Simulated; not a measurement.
Two structures of CH$_{6}$F$_{2}$OSi, closed shell, reached by relaxing down either side of one saddle point (PBE0-D4/def2-TZVP). Energies are electronic, without zero-point energy. Computed with an electronic-structure code (basis: def2-TZVPP and def2-QZVPP); correlated methods freeze the cores. Extrapolation: Hartree–Fock as exp(−7.88 √X), correlation as X^−2.97. First:

```tsv
atom	x (Å)	y (Å)	z (Å)
Si1	-0.5383	0.8403	1.2893
O2	0.0902	0.0117	0.0634
C3	-0.5264	-0.3161	-1.1688
F4	-0.9829	2.2899	0.8270
F5	-1.8579	0.1452	1.8265
H6	0.4558	0.9334	2.3586
H7	2.4005	-1.1468	-0.2272
H8	2.9887	-1.5314	-0.4814
H9	0.1882	-0.8928	-1.7560
H10	-1.4231	-0.9202	-1.0083
H11	-0.7947	0.5868	-1.7232
```

Second:

```xyz
11
angstrom
Si 0.4576 0.4169 1.8446
O 0.4641 -0.6059 -0.8671
C -0.4908 -0.0914 -1.7725
F -0.8045 1.0986 1.1614
F 0.2426 -1.1615 1.8692
H 0.4488 0.8502 3.2582
H 0.1836 -1.4792 -0.5828
H 1.6989 0.7718 1.1430
H -0.5698 -0.7088 -2.6742
H -1.4804 0.0076 -1.3145
H -0.1501 0.9016 -2.0653
```

**Question.** Which bonds change from the first to the second?

**Answer.** CH₄F₂OSi ([CH3][O][SiH]([F])[F]) + H₂ → SiH₂F₂ ([F][SiH2][F]) + CH₄O ([CH3][OH]); bonds formed: Si1–H8, O2–H7; bonds broken: Si1–O2, H7–H8.

**Question.** Give the saddle point's structure and its height above each. (Judge from chemistry; the value comes from the calculation.)

**Answer.** By the calculation: 223.4 kJ/mol above the first and 130.9 kJ/mol above the second (CCSD(T) at an estimated basis limit (MP2 extrapolated from triple and quadruple zeta, plus CCSD(T) − MP2 in triple zeta)).
```xyz
11
angstrom
Si 0.2630 0.2935 1.2618
O 0.4181 -0.0377 -0.4850
C -0.5654 -0.0823 -1.5234
F -0.9159 1.3744 0.9965
F -0.5866 -0.7926 2.0644
H 1.1831 1.1605 2.0198
H 1.1129 -0.7937 -0.0456
H 1.5064 -0.8685 1.0356
H -0.0543 -0.0024 -2.4816
H -1.1277 -1.0151 -1.4665
H -1.2336 0.7639 -1.3762
```

T1 diagnostic: at most 0.012.

Labels in which every atom is bracketed show which atoms are joined, not bond orders.

For scale, one of the runs: CCSD(T)/def2-TZVPP, 250 basis functions, launched by `dft run in.yaml --threads 8 --pin off --events-out ev --progress --plain --max-ram 19148MiB`. The run took 110 s on 8 CPU threads of an Arm Neoverse V1 (shared host), with 5.7 GiB of host memory at its peak.
